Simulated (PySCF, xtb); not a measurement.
CH10N2Si3, SMILES [Si@H]1(C)N[Si@@H](N)[SiH2]1. One conformer was computed; it need not be the lowest.

Harmonic wavenumbers (cm⁻¹) from GFN2-xTB in xtb 6.7.1 at its own minimum, in rising order: 55, 113, 119, 125, 161, 183, 238, 334, 373, 384, 428, 452, 459, 492, 525, 580, 610, 651, 680, 712, 755, 789, 811, 827, 836, 858, 884, 1159, 1369, 1494, 1496, 1526, 2087, 2097, 2150, 2152, 3025, 3036, 3038, 3455, 3460, 3504.

Task: What does PBE0-D3(BJ)/def2-SVP run with PySCF give at its own minimum? (An estimate is asked for; the answer gives what the named calculation found.)

Result: 56, 139, 147, 163, 199, 226, 288, 334, 369, 390, 420, 455, 541, 544, 607, 649, 696, 709, 734, 746, 753, 839, 856, 882, 911, 913, 948, 1120, 1255, 1424, 1427, 1538, 2186, 2197, 2206, 2223, 3052, 3155, 3166, 3612, 3615, 3719. Paired by order, the mean absolute difference is 60 cm⁻¹ and the zero-point energies are 69.3 and 72.1 kcal/mol.
